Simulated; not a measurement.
Reactions of C2H11NSi2 (`CC[SiH](N)[SiH3]`).

Program: an electronic-structure code. Geometries: PBE0-D4/def2-TZVP. ΔE: electronic, gas phase. CCSD(T)/CBS adds triple-zeta CCSD(T) − MP2 to the extrapolated MP2 energy (def2 sets, frozen cores). This one scheme is used for every species. Functionals use def2-TZVPP. Elements past krypton have def2 core potentials. For Br, Cd, Mg outer-core shells are correlated without core-valence functions, which leaves a few kJ/mol of doubt a bond. Scalar relativity is left out up to krypton. One conformer a species, not always the lowest.

| reaction | B2PLYP (kcal/mol) | ωB97X-V (kcal/mol) | CCSD(T)/CBS(def2) (kcal/mol) |
| --- | --- | --- | --- |
| `CC[SiH](N)[SiH3]` + `CC(C)C(C)C` → `CCC(C)(C)C(C)C` + `N[SiH2][SiH3]` | 10.2 | 8.3 | 7.9 |
| `CC[SiH](N)[SiH3]` + HBr → `N[SiH]([SiH3])Br` + ethane | -29.6 | -28.4 | -28.7 |
| `CC[SiH](N)[SiH3]` + `C[Si](O)(O)Br` → `C[Si](O)(Br)O[SiH3]` + `CC[SiH2]N` | -26.9 | -25.2 | -26.0 |
| `CC[SiH](N)[SiH3]` + `[NH2][Mg][Cl]` → `N[SiH]([SiH3])Cl` + `C[CH2][Mg][NH2]` | 27.3 | 28.8 | 27.4 |
| `CC[SiH](N)[SiH3]` + `S[SiH2]Cl` → `[SiH3]S[SiH2]Cl` + `CC[SiH2]N` | -15.7 | -15.1 | -15.9 |
| `CC[SiH](N)[SiH3]` + `[OH][Cd][Cl]` → `[SiH3][O][Cd][Cl]` + `CC[SiH2]N` | -27.6 | -25.8 | -25.8 |
| `CC[SiH](N)[SiH3]` + CH₃NH₂ → `CN[SiH](N)[SiH3]` + ethane | -17.0 | -15.9 | -16.0 |
| `CC[SiH](N)[SiH3]` + `[ZnH][Br]` → `N[SiH]([SiH3])Br` + `C[CH2][ZnH]` | 16.9 | 18.2 | 17.9 |
| `CC[SiH](N)[SiH3]` + `C=CC(=O)O` → `C=CC(=O)OCC` + `N[SiH2][SiH3]` | 13.8 | 13.7 | 15.2 |
| `CC[SiH](N)[SiH3]` + CH₃SH → `CS[SiH](N)[SiH3]` + ethane | -18.7 | -18.3 | -18.7 |

Largest T1 diagnostic: 0.015, for `[OH][Cd][Cl]`.

Wall times of runs on species here (2 to 26 atoms): PBE0-D4/def2-TZVPP single point (25 runs), 0.35 to 14 s each on 2 to 6 threads, plus one NVIDIA H100 GPU for 7 of the runs; PBE0-D4/def2-TZVP vibrational analysis (16 runs), 3.5 s to 3.4 min each on 2 to 4 threads, plus one NVIDIA H100 GPU for 2 of the runs. They ran on various AMD EPYC, Arm Neoverse and Intel Xeon processors (where recorded). Some hosts and some GPUs were shared, and the program was a development build.
